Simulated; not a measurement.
Reaction: SeO2 (selenium dioxide, SMILES O=[Se]=O) → SeO2 (parent SMILES O=[Se]=O, triplet)
Each species at its own B3LYP-D3(BJ)/def2-TZVP minimum.

Wanted: adiabatic triplet-singlet gap (electronic), in kJ/mol. Radicals and triplets start from unrestricted determinants; spin-orbit coupling is neglected. Correlated methods leave the cores frozen (noble-gas shells, and filled d and f shells in the p block). No relativity. CBS(X,Y): correlation extrapolated as X^-3, Hartree-Fock from the larger set (Q,5: extrapolated as (X+1)exp(-9√X)). A bracket is a step between two methods taken in the basis named. Double hybrids freeze cores in their MP2 part. The T1 diagnostic of O2Se (O=[Se]=O, singlet) reaches 0.030 in the sets run. The restricted determinant of O2Se (O=[Se]=O, singlet) is unstable towards broken spin symmetry in at least one set run. The UHF reference of O2Se (parent SMILES O=[Se]=O, triplet) is spin-contaminated (<S^2> up to 0.13 over the pure value in the sets run). The determinant of O2Se (parent SMILES O=[Se]=O, triplet) is a saddle point of the SCF energy; a lower one exists, which strains HF and MP2. The spin of O2Se (parent SMILES O=[Se]=O, triplet) was assumed, and its state isn't shown to be the lowest triplet, so the gaps belong to the solutions that were run.

CCSD(T)/CBS(cc-pVQZ,cc-pV5Z) + [CCSDT(Q) - CCSD(T)]/cc-pVTZ gives 219.4 kJ/mol.

### Question
What does PBE/def2-TZVPD give here, and how do the other levels compare?

### Answer
PBE gives 189.2 kJ/mol, 30.2 kJ/mol below it. Differences of the others: r2SCAN/def2-TZVPD -37.8; B3LYP/def2-TZVPD -34.2; wB97M-V/def2-TZVPD -12.5; B2PLYP/def2-TZVPD 32.7; CCSD(T)/CBS(cc-pVQZ,cc-pV5Z) 4.8 kJ/mol. Nearer than PBE: wB97M-V/def2-TZVPD, CCSD(T)/CBS(cc-pVQZ,cc-pV5Z).
